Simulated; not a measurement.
Values are calculated unless marked as measured or tabulated.
Es3+, configuration [Rn] 5f10. Code: a radial shooting solver on a logarithmic mesh with Libxc functionals. Model: Dirac Kohn-Sham, PBE, spin-unpolarised, spherical densities, finite nucleus; open shells are shared between the two j in proportion to 2j + 1; Fermi nuclear charge, rms radius 5.85 fm (estimated from 0.836 A^(1/3) + 0.57 fm). Some entries of the table are withheld. Estimate them.

orbital     occ.  eigenvalue (hartree)  <r> (bohr)  r(max) (bohr)
1s1/2          2             -5094.083     0.01220       0.007067
2s1/2          2             -979.8345     0.05032        0.04325
2p1/2          2                   (1)     0.04025        0.03013
2p3/2          4                   (2)     0.05148        0.04002
3s1/2          2             -253.8057      0.1315         0.1226
3p1/2          2                   (3)      0.1229         0.1129
3p3/2          4                   (4)      0.1430         0.1323
3d3/2          4             -168.3963      0.1227         0.1011
3d5/2          6             -159.1241      0.1285         0.1062
4s1/2          2             -68.11859      0.2839         0.2720
4p1/2          2             -61.34569      0.2809         0.2671
4p3/2          4             -48.40750      0.3193         0.3039
4d3/2          4             -37.68192         (5)         0.2906
4d5/2          6             -35.37167         (6)         0.3008
4f5/2          6             -21.24033      0.3076         0.2515
4f7/2          8             -20.60280      0.3129         0.2559
5s1/2          2             -16.40952      0.5786         0.5545
5p1/2          2             -13.62391      0.5962            (7)
5p3/2          4             -10.30266      0.6770            (8)
5d3/2          4              -6.21400      0.7414         0.6781
5d5/2          6              -5.72010      0.7690         0.7011
6s1/2          2              -3.17519       1.266            (9)
6p1/2          2                  (10)       1.399          1.255
6p3/2          4                  (11)       1.642          1.459
5f5/2    4.28571              -1.27326       1.078         0.8342
5f7/2    5.71429              -1.20311       1.110         0.8513

Answer. 
(1) 2p1/2 eigenvalue (hartree): -948.7104
(2) 2p3/2 eigenvalue (hartree): -744.7917
(3) 3p1/2 eigenvalue (hartree): -239.2577
(4) 3p3/2 eigenvalue (hartree): -191.3759
(5) 4d3/2 <r> (bohr): 0.3132
(6) 4d5/2 <r> (bohr): 0.3243
(7) 5p1/2 r(max) (bohr): 0.5660
(8) 5p3/2 r(max) (bohr): 0.6395
(9) 6s1/2 r(max) (bohr): 1.161
(10) 6p1/2 eigenvalue (hartree): -2.33466
(11) 6p3/2 eigenvalue (hartree): -1.79266

Cost: the run behind this took 0.23 s of wall time on one thread (processor not recorded).
